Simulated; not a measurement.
C₅H₁₆InN⁺, that is In(NHMe2)Me3 with one electron fewer. Total charge 1; doublet. Geometry PBE-D4/def2-SVP; atoms count from 1.

```xyz
23

In   -0.183    0.275    1.030
N    -0.309    0.150   -1.346
C     0.775   -0.654   -1.954
C    -0.376    1.523   -1.901
H    -1.207   -0.316   -1.549
H     0.747   -1.689   -1.562
H     1.755   -0.204   -1.703
H     0.684   -0.692   -3.061
H    -0.484    1.513   -3.006
H    -1.239    2.066   -1.468
H     0.554    2.070   -1.651
C     1.849    0.946    1.298
H     2.095    0.942    2.376
H     1.930    1.978    0.904
H     2.546    0.282    0.753
C     0.251   -2.200    1.601
H    -0.607   -2.652    1.079
H     0.183   -2.099    2.697
H     1.254   -2.310    1.161
C    -2.287    0.263    1.515
H    -2.783   -0.603    1.037
H    -2.735    1.205    1.139
H    -2.413    0.207    2.612
```

In the def2 sets In takes a core potential; there is no spin–orbit coupling.

Problem. Estimate the Mulliken populations from the PBE0/def2-TZVP orbitals of the program.

Solution. 
```csv
atom,charge (e),spin (α − β)
In1,0.57,0.09
N2,-0.33,0.00
C3,-0.33,0.00
C4,-0.34,0.00
H5,0.26,0.00
H6,0.16,0.00
H7,0.17,0.00
H8,0.18,0.00
H9,0.18,0.00
H10,0.17,0.00
H11,0.17,0.00
C12,-0.54,0.05
H13,0.18,0.00
H14,0.17,0.01
H15,0.16,0.00
C16,-0.40,0.87
H17,0.19,-0.02
H18,0.20,-0.02
H19,0.19,-0.02
C20,-0.52,0.05
H21,0.16,0.00
H22,0.17,0.01
H23,0.18,0.00
```
Mulliken values depend strongly on the basis.

Problem. Where does the spin sit?

Solution. Summed by element: In 0.09, N 0.00, C 0.97, H -0.06, of 1 unpaired in all. Largest on single atoms: C16 0.87, In1 0.09, C20 0.05.

Problem. And the Mayer bond orders between heavy atoms (over 0.3)?

Solution. In1–N2 0.38 (2.38 Å); In1–C12 0.98 (2.16 Å); In1–C16 0.36 (2.58 Å); In1–C20 0.98 (2.16 Å); N2–C3 0.95 (1.48 Å); N2–C4 0.95 (1.48 Å).
